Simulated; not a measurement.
Q: Name a neutral molecule of C, Si, Sn and H with size of the dipole moment (B3LYP/def2-TZVPP) between 1.25 and 1.55 D and size of the dipole moment (PBE/def2-TZVPP) between 1.25 and 1.55 D (PBE0-D4/def2-TZVP geometry).

A: `CC[SiH2][SnH3]` (1.39 D, 1.39 D); `C[SiH]1[CH2][SnH2]1` (1.46 D, 1.42 D); `C[SiH2][SnH2][CH3]` (1.26 D, 1.31 D). Other molecules can fit too; these were computed, each in one conformer that needn't be the lowest.

B3LYP here is the variant with VWN-RPA as its local correlation; programs differ in this.

Wall times of runs on species here: PBE0-D4/def2-TZVP relaxation (3 runs), 16 to 37 s each. They ran on 2 to 4 threads of AMD EPYC 7R13 or Arm Neoverse V1, plus one NVIDIA H100 GPU for 2 of the runs. Shared hosts and GPUs; development build.
